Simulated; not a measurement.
Ideal-gas functions of C2H2BF, SMILES `FC1=CB1` at 800 K and 1 bar, from a frequency run at PBE0-D4/def2-TZVP.

Molar mass 55.85 g/mol, point group Cs (symmetry number 1), electronic degeneracy 1, moments of inertia 18.221, 69.883, 88.105 u Å². Harmonic wavenumbers (cm⁻¹, unscaled): 421, 450, 739, 811, 870, 936, 959, 1185, 1354, 1724, 2764, 3251.

Use S(trans) = R[1.5 ln M + 2.5 ln T − 1.1517]; rotational temperatures θ = 24.2544 K / I; S(rot) = R[ln(√π/σ · √(T³/θAθBθC)) + 1.5]; for each mode x = 1.438777 ν̃/T, S = R[x/(eˣ − 1) − ln(1 − e⁻ˣ)] and H = RT x/(eˣ − 1); 1 cm⁻¹ = 0.0119627 kJ/mol; R = 8.31446 J/(mol·K).

Q: By hand: the entropy, in J/(mol·K).

A: Translation 179.5. Rotation: θ = 1.3311, 0.3471, 0.2753 K, giving 109.2. Vibration, mode by mode: 10.82, 10.30, 6.54, 5.88, 5.39, 4.90, 4.74, 3.44, 2.71, 1.60, 0.35, 0.16, in all 56.8. Electronic 0.0. Sum 345.5 J/(mol·K).

Q: By hand: H − E and G − E in kJ/mol, counted from the electronic energy.

A: Zero-point energy ½ × 15464 × 0.0119627 = 92.5; thermal vibration 27.5; translation, rotation and pV give 4 RT = 26.6. H − E = 146.6 kJ/mol, and G − E = 146.6 − 800 × 345.5/1000 = -129.8 kJ/mol.

Vibration gives 16 % of the entropy.

Wall-clock times of runs on this molecule (6 atoms): PBE0-D4/def2-TZVP relaxation, 4.6 s; PBE0-D4/def2-TZVP vibrational analysis, 20 s. They ran on 2 threads of AMD EPYC 9R45. The hosts were shared, so the times are rough. The program was a development build.
